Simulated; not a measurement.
`CSB(C)C` + NH₃ → `CB(C)N` + CH₃SH  (ligand exchange at a B–S bond)

Gas-phase electronic energies from the program, PBE0-D4/def2-TZVP geometries. CBS: MP2 limit from def2 TZ/QZ plus the TZ coupled-cluster correction, frozen cores. This one scheme is used for every species. Functionals use def2-TZVPP. HSE06 is defined as in plane-wave codes. Each species was taken in one conformer, which may not be the lowest.

Q: Is it downhill or uphill in electronic energy at CCSD(T)/CBS, and by how much? (An estimate is asked.)

A: Computed: Downhill: ΔE = -0.35 eV.

Q: What do these levels give: PBE0-D4, r2SCAN0-D4, revPBE, HSE06, HF/def2-QZVPP, CCSD/CBS(def2)? (Estimate.)

A: The calculation gave: PBE0-D4 -0.34, r2SCAN0-D4 -0.35, revPBE -0.37, HSE06 -0.38, HF/def2-QZVPP -0.55, CCSD/CBS(def2) -0.39 eV.

Largest T1 diagnostic among the species: 0.012.

In def2-TZVPP, CCSD(T) changes the Hartree–Fock value by +0.18 eV (the triples alone add +0.04 eV) and MP2 changes it by +0.23 eV. From BLYP to BHLYP (50 % exact exchange), in def2-TZVPP and without D4, ΔE moves by −0.04 eV.

Wall-clock times of runs on species here (4 to 14 atoms): PBE0-D4/def2-TZVPP single point (4 runs), 0.35 to 3.1 s each; PBE0-D4/def2-TZVP vibrational analysis (4 runs), 7.5 s to 5.2 min each. They ran on 2 to 4 threads of AMD EPYC 7R13 or Intel Xeon 6975P-C (where recorded). Some hosts were shared with other jobs. The program was a development build.
